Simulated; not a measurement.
All-electron atom: Np VIII in [Hg] 5f1 6p5 (the NIST ground configuration).

All-electron calculation, Dirac Kohn-Sham, exchange-only PBE, spin-unpolarised, spherical densities, finite nucleus; open shells fill j = l - 1/2 first; Fermi nuclear charge, rms radius 5.7436 fm. Program: a radial shooting solver on a logarithmic mesh with Libxc functionals.

Energy parts (Ry):
| part | energy |
|---|---|
| total | -57688.7338 |
| kinetic | 70977.0824 |
| electron-nucleus | -148599.0727 |
| Hartree | 20891.5858 |
| exchange | -958.3292 |

Orbitals (lengths in bohr, moments of r in powers of bohr; <r^-3> diverges for s and p1/2):
orbital  occ.  eigenvalue (Ry)  <r^-3>       <r^4>      <r>
1s1/2       2        -8733.659       -   1.853e-07  0.01344
2s1/2       2        -1643.512       -  0.00002500  0.05562
2p1/2       2        -1587.355       -  0.00001422  0.04494
2p3/2       4        -1290.527   36750  0.00002735  0.05531
3s1/2       2        -421.4941       -   0.0008885   0.1449
3p1/2       2        -395.5538       -   0.0007507   0.1359
3p3/2       4        -326.9710    9158    0.001208   0.1546
3d3/2       4        -285.3923    1632   0.0007626   0.1332
3d5/2       6        -271.5559    1248   0.0008735   0.1387
4s1/2       2        -113.1322       -     0.01793   0.3145
4p1/2       2        -101.3302       -     0.01818   0.3125
4p3/2       4        -83.34079    2431     0.02798   0.3493
4d3/2       4        -64.41850   407.3     0.02918   0.3455
4d5/2       6        -61.11879   303.0     0.03285   0.3565
4f5/2       6        -36.24658   75.32     0.03431   0.3445
4f7/2       8        -35.37771   70.40     0.03633   0.3499
5s1/2       2        -30.44776       -      0.3155   0.6520
5p1/2       2        -25.79970       -      0.3745   0.6764
5p3/2       4        -21.43653   589.4      0.5742   0.7532
5d3/2       4        -14.54915   83.37      0.9194   0.8339
5d5/2       6        -13.88429   61.40       1.037   0.8595
6s1/2       2         -9.56201       -       5.732    1.355
6p1/2       2         -8.04466       -       7.943    1.464
6p3/2       3         -7.09944   128.2       11.86    1.622
5f5/2       1         -6.44986   8.906       3.852    1.144
5f7/2       0         -6.35092   8.264       4.082    1.161
6d3/2       0         -5.07234   15.54       25.48    1.954
6d5/2       0         -4.94800   11.60       28.02    2.003
7s1/2       0         -4.41628       -       71.79    2.580

The highest occupied level is 5f5/2 at -87.755 eV. For comparison, the ionisation energy in NIST's Atomic Spectra Database is 107 eV (theoretical). In exact Kohn-Sham theory the highest level is minus the ionisation energy, but local and semilocal functionals leave it too shallow, through self-interaction and a potential that decays too fast; potentials with the right tail come closer. Summed over all electrons, <r^2> = 36.68 bohr^2, which gives a Langevin (diamagnetic) susceptibility term of -29.1 x 10^-6 cm^3/mol. The density falls to 0.001 e/bohr^3 at r = 3.06 bohr.

Beside tabulated values, note that spin-unpolarised runs miss the spin-polarisation part of the exchange energy of open shells.

Cost: the run behind this took 0.18 s (wall time) on one thread (processor not recorded).
